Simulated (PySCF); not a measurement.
Vertical excitation energies

TiCp*H3, C₁₀H₁₈Ti (singlet state).
Structure used (PBE0-D3(BJ)/def2-SVP), in Å, numbered top down from 1:
```xyz
29
C10H18Ti angstrom
Ti     0.022   -0.042   -1.681
C     -1.555   -2.202    0.471
C     -0.703   -0.986    0.312
C      0.722   -0.956    0.320
C      1.602   -2.161    0.319
C      1.141    0.404    0.294
C      2.545    0.909    0.359
C     -0.028    1.223    0.262
C     -0.041    2.715    0.308
C     -1.161    0.362    0.265
C     -2.592    0.776    0.186
H     -1.702   -2.426    1.542
H     -1.096   -3.085    0.005
H     -2.545   -2.065    0.018
H      2.636   -1.904    0.055
H      1.250   -2.914   -0.402
H      1.613   -2.640    1.313
H      2.672    1.826   -0.233
H      2.822    1.146    1.400
H      3.259    0.168   -0.024
H      0.786    3.147   -0.273
H      0.063    3.069    1.348
H     -0.975    3.124   -0.098
H     -2.693    1.816   -0.151
H     -3.083    0.690    1.170
H     -3.155    0.141   -0.516
H      1.649   -0.279   -2.169
H     -0.591    1.457   -2.245
H     -0.981   -1.357   -2.122
```

Method used: TDDFT wB97X-D/def2-SVPD, vertical, gas phase, core orbitals frozen in the response (PySCF).

```json
{"state": "S1", "E (eV)": "3.49", "λ (nm)": "355.2", "f": "0.0010", "main configurations (H = HOMO, L = LUMO)": "H-3→L/L+1 (≥37%), H→L/L+1 (≥28%), H-2→L/L+1 (≥21%)"}
{"state": "S2", "E (eV)": "3.66", "λ (nm)": "339.1", "f": "0.014", "main configurations (H = HOMO, L = LUMO)": "H-3→L/L+1 (≥26%), H→L/L+1 (≥26%), H-2→L/L+1 (≥16%)"}
{"state": "S3", "E (eV)": "3.68", "λ (nm)": "336.9", "f": "0.013", "main configurations (H = HOMO, L = LUMO)": "H-2→L/L+1 (≥41%), H-2→L+2 (18%), H→L/L+1 (≥11%)"}
{"state": "S4", "E (eV)": "3.85", "λ (nm)": "322.0", "f": "0.029", "main configurations (H = HOMO, L = LUMO)": "H→L/L+1 (≥36%), H-1→L/L+1 (≥25%), H→L+2 (11%)"}
{"state": "S5", "E (eV)": "3.92", "λ (nm)": "316.4", "f": "0.0069", "main configurations (H = HOMO, L = LUMO)": "H→L+2 (34%), H-3→L+2 (22%), H-2→L/L+1 (≥19%)"}
{"state": "S6", "E (eV)": "3.98", "λ (nm)": "311.7", "f": "0.0019", "main configurations (H = HOMO, L = LUMO)": "H-1→L/L+1 (≥27%), H→L/L+1 (≥24%), H-2→L/L+1 (≥13%)"}
{"state": "S7", "E (eV)": "4.01", "λ (nm)": "309.4", "f": "0.0009", "main configurations (H = HOMO, L = LUMO)": "H-2→L+2 (33%), H-1→L+2 (21%), H-3→L/L+1 (≥19%)"}
{"state": "S8", "E (eV)": "4.15", "λ (nm)": "298.7", "f": "0.0089", "main configurations (H = HOMO, L = LUMO)": "H-1→L/L+1 (≥40%), H→L/L+1 (≥15%), H-2→L/L+1 (≥12%)"}
{"state": "S9", "E (eV)": "4.16", "λ (nm)": "297.7", "f": "0.0039", "main configurations (H = HOMO, L = LUMO)": "H-1→L/L+1 (≥32%), H→L/L+1 (≥22%), H-3→L/L+1 (≥16%)"}
{"state": "S10", "E (eV)": "4.35", "λ (nm)": "284.8", "f": "0.0020", "main configurations (H = HOMO, L = LUMO)": "H-1→L+2 (61%), H-2→L+2 (31%)"}
{"state": "S11", "E (eV)": "4.39", "λ (nm)": "282.1", "f": "0.0024", "main configurations (H = HOMO, L = LUMO)": "H-3→L+2 (29%), H→L+2 (25%), H-3→L/L+1 (≥16%)"}
{"state": "S12", "E (eV)": "4.41", "λ (nm)": "281.1", "f": "0.0050", "main configurations (H = HOMO, L = LUMO)": "H-3→L/L+1 (≥25%), H-3→L+2 (20%), H→L+2 (16%)"}
{"state": "S13", "E (eV)": "4.58", "λ (nm)": "270.4", "f": "0.025", "main configurations (H = HOMO, L = LUMO)": "H-4→L/L+1 (≥84%)"}
{"state": "S14", "E (eV)": "4.61", "λ (nm)": "268.9", "f": "0.023", "main configurations (H = HOMO, L = LUMO)": "H-4→L/L+1 (≥82%)"}
```

Triplets, Tamm–Dancoff:

```json
{"state": "T1", "E (eV)": "3.22", "λ (nm)": "384.6", "main configurations (H = HOMO, L = LUMO)": "H-3→L/L+1 (≥55%), H→L/L+1 (≥29%)"}
{"state": "T2", "E (eV)": "3.27", "λ (nm)": "379.6", "main configurations (H = HOMO, L = LUMO)": "H-3→L/L+1 (≥38%), H→L/L+1 (≥25%), H-2→L/L+1 (≥16%)"}
{"state": "T3", "E (eV)": "3.30", "λ (nm)": "376.1", "main configurations (H = HOMO, L = LUMO)": "H-2→L/L+1 (≥65%), H-1→L/L+1 (≥13%), H-2→L+2 (10%)"}
```

The lowest singlet lies at 3.49 eV (355 nm, ultraviolet) and is very weak; its leading configuration is HOMO-3→LUMO/LUMO+1 (≥37%). The strongest level in the table is S4 at 3.85 eV (322 nm, f = 0.029). For S1 the Löwdin share of titanium is 45% in HOMO-3 and 71% in LUMO. The oscillator strengths of these states sum to 0.137; summed over the whole spectrum of an exact calculation they would give the number of electrons, 100 (Thomas–Reiche–Kuhn). Of the 14 states listed, 5 reach f = 0.01 and none stays under 0.0005. Orbital energies (eV): HOMO-3 -9.53, HOMO-2 -9.51, HOMO-1 -8.68, HOMO -8.61, LUMO 0.13, LUMO+1 0.14, LUMO+2 0.36. No computed singlet lies in the visible range (380 to 750 nm); the lowest, at 355 nm, stands 0.23 eV above its violet end (3.26 eV); a Tamm–Dancoff triplet lies at 385 nm, without intensity as long as spin–orbit coupling is left out. Orbitals of the list HOMO-3 to LUMO+2 that lie within 0.01 eV of each other are written together with a slash and their weights summed (≥ marks a lower bound); for degenerate orbitals outside that list single weights are arbitrary. Singlets were solved by full linear response, triplets in the Tamm–Dancoff approximation. The highest level found (4.75 eV, f 0.086 so far) is left out, since the window may have cut off a degenerate partner.

Run time: the TDDFT wB97X-D/def2-SVPD run behind this (29 atoms in its input) needed 2.6 min of wall time on 2 threads of Intel Xeon Platinum 8488C, with a peak memory of 3.2 GiB. The host was shared with other jobs, which can slow a run.
